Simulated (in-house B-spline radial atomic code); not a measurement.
Orbital energies and mean radii along the 40-electron series, configuration 1s2 2s2 2p6 3s2 3p6 3d10 4s2 4p6 4d3/2(4). The effective charge is n√(-2ε), a non-relativistic measure. Computed with a B-spline radial code for spherical atoms: Dirac-Hartree-Fock, jj configuration that fills j = l - 1/2 first, finite nuclei.

| ion | Z | energy of 4p1/2 (Eh) | mean radius of 4p1/2 (bohr) | energy of 3d5/2 (Eh) | mean radius of 3d5/2 (bohr) | energy of 3p3/2 (Eh) | mean radius of 3p3/2 (bohr) | effective charge of 4p1/2 |
| --- | --- | --- | --- | --- | --- | --- | --- | --- |
| Po44+ | 84 | -98.537 | 0.3362 | -174.9 | 0.15454 | -197.36 | 0.17243 | 56.153 |
| At45+ | 85 | ? | ? | ? | ? | ? | ? | ? |
| Rn46+ | 86 | -106.65 | 0.32393 | -187.66 | 0.15003 | -211.26 | 0.16739 | 58.419 |
| Fr47+ | 87 | -110.85 | 0.31806 | -194.2 | 0.14787 | -218.4 | 0.16497 | 59.558 |
| Ra48+ | 88 | -115.14 | 0.31236 | -200.85 | 0.14577 | -225.66 | 0.16262 | 60.7 |
| Ac49+ | 89 | -119.53 | 0.30681 | -207.62 | 0.14373 | -233.05 | 0.16033 | 61.847 |
| Th50+ | 90 | -124.02 | 0.30141 | -214.49 | 0.14175 | -240.56 | 0.15809 | 62.997 |
| Pa51+ | 91 | -128.61 | 0.29615 | -221.48 | 0.13981 | -248.19 | 0.15591 | 64.152 |
| U52+ | 92 | ? | ? | ? | ? | ? | ? | ? |
| Np53+ | 93 | -138.1 | 0.28603 | -235.78 | 0.1361 | -263.84 | 0.15171 | 66.476 |
| Pu54+ | 94 | ? | ? | ? | ? | ? | ? | ? |
| Am55+ | 95 | -148.01 | 0.2764 | -250.52 | 0.13257 | -279.99 | 0.1477 | 68.82 |

Task: Fill in the row of At45+.

Result: energy of 4p1/2 (Eh): -102.55; mean radius of 4p1/2 (bohr): 0.32997; energy of 3d5/2 (Eh): -181.22; mean radius of 3d5/2 (bohr): 0.15226; energy of 3p3/2 (Eh): -204.25; mean radius of 3p3/2 (bohr): 0.16987; effective charge of 4p1/2: 57.285.

Task: Fill in the row of U52+.

Result: energy of 4p1/2 (Eh): -133.3; mean radius of 4p1/2 (bohr): 0.29102; energy of 3d5/2 (Eh): -228.57; mean radius of 3d5/2 (bohr): 0.13793; energy of 3p3/2 (Eh): -255.95; mean radius of 3p3/2 (bohr): 0.15378; effective charge of 4p1/2: 65.312.

Task: Fill in the row of Pu54+.

Result: energy of 4p1/2 (Eh): -143; mean radius of 4p1/2 (bohr): 0.28116; energy of 3d5/2 (Eh): -243.09; mean radius of 3d5/2 (bohr): 0.13431; energy of 3p3/2 (Eh): -271.85; mean radius of 3p3/2 (bohr): 0.14968; effective charge of 4p1/2: 67.646.

Task: How does the screening of 4p1/2 change?

Result: Z less the effective charge goes from 27.85 at Z = 84 to 26.18 at Z = 95; as the effective charge is taken from the energy by the non-relativistic formula, relativistic binding enters this too.

Run times: 12 timed runs behind this took 0.32 to 0.54 s of wall time each (median 0.5 s), on one thread (processor not recorded).
